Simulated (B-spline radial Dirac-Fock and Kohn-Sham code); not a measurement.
# 5f7/2 photoionisation of Cf⁵⁺ near threshold

System: californium as Cf⁵⁺, configuration [Rn] 5f7. The computed 5f7/2 threshold is 71.60 eV; without correlation, outer thresholds are uncertain by 1 to 2 eV. With an open shell the threshold is an average over the terms of the final ion.

These are calculated numbers from an atomic code on a B-spline grid; the model is Dirac-Hartree-Slater photoionisation with all multipoles and Dirac-Fock thresholds. Interchannel coupling and autoionising resonances are not included, so magnitudes near threshold are approximate.

Q: How do σ and β run from threshold to 400 eV kinetic energy?

A: The cross section has a minimum of 0.031 Mb near 164 eV kinetic energy, a Cooper minimum, where a dipole matrix element changes sign; it needs a radial node in the bound orbital. Its largest value, 10.3 Mb, lies 6 eV above threshold. β ranges from -0.92 (at 204.6 eV) to 1.74.

| kinetic energy (eV) | σ (Mb) | β |
| --- | --- | --- |
| 1.5 | 10.1 | 0.63 |
| 1.9 | 10.1 | 0.61 |
| 2.3 | 10.2 | 0.59 |
| 2.9 | 10.2 | 0.56 |
| 3.7 | 10.3 | 0.54 |
| 4.6 | 10.3 | 0.51 |
| 5.7 | 10.3 | 0.48 |
| 7.2 | 10.3 | 0.45 |
| 9.0 | 10.3 | 0.42 |
| 11.2 | 10.1 | 0.39 |
| 14.0 | 9.77 | 0.37 |
| 17.5 | 9.23 | 0.36 |
| 21.9 | 8.42 | 0.36 |
| 27.4 | 7.33 | 0.37 |
| 34.2 | 6.01 | 0.40 |
| 42.8 | 4.57 | 0.46 |
| 53.5 | 3.16 | 0.55 |
| 66.9 | 1.92 | 0.68 |
| 83.7 | 0.975 | 0.90 |
| 104.7 | 0.380 | 1.25 |
| 130.9 | 0.102 | 1.74 |
| 163.6 | 0.0309 | 0.26 |
| 204.6 | 0.0576 | -0.92 |
| 255.8 | 0.109 | -0.38 |
| 319.9 | 0.145 | 0.02 |
| 400.0 | 0.155 | 0.31 |
